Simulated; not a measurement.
All-electron atom: Lr11+ in [Rn] 5f6 (the NIST ground configuration). Method: scalar-relativistic Kohn-Sham, LB94 model potential, spin-polarised, spherical densities, finite nucleus; open shells are filled with parallel spins first (spin-orbit coupling, left out, can overturn this in heavy ions); Fermi nuclear charge, rms radius 5.95 fm (estimated from 0.836 A^(1/3) + 0.57 fm); computed with a radial shooting solver on a logarithmic mesh with Libxc functionals.

Unscreened Slater integrals over Kohn-Sham orbitals (eV). They are taken over the spin-up orbitals.

integral    value
F0(6p,6p)  19.919
F2(6p,6p)  10.989
F0(6p,5f)  22.877
F2(6p,5f)  9.8229
G2(6p,5f)  4.7928
G4(6p,5f)  3.8964
F0(6p,6s)  21.297
G1(6p,6s)  13.255
F0(6p,5d)  23.775
F2(6p,5d)  8.7412
G1(6p,5d)  2.4780
G3(6p,5d)  2.4783
F0(5f,5f)  30.007
F2(5f,5f)  15.505
F4(5f,5f)  10.401
F6(5f,5f)  7.7519
F0(5f,6s)  25.575
G3(5f,6s)  6.8033
F0(5f,5d)  32.526
F2(5f,5d)  16.600
F4(5f,5d)  11.118
G1(5f,5d)  20.526
G3(5f,5d)  12.942
G5(5f,5d)  9.3446
F0(6s,6s)  23.221
F0(6s,5d)  26.877
G2(6s,5d)  4.8011
F0(5d,5d)  35.910
F2(5d,5d)  19.043
F4(5d,5d)  13.069

Derived for the open shells (J is the average intra-shell exchange parameter used in DFT+U). 5f: F4/F2 = 0.671, F6/F2 = 0.500, J = (286 F2 + 195 F4 + 250 F6)/6435 = 1.305 eV.

The run behind this needed 0.35 s of wall time on one thread (processor not recorded).
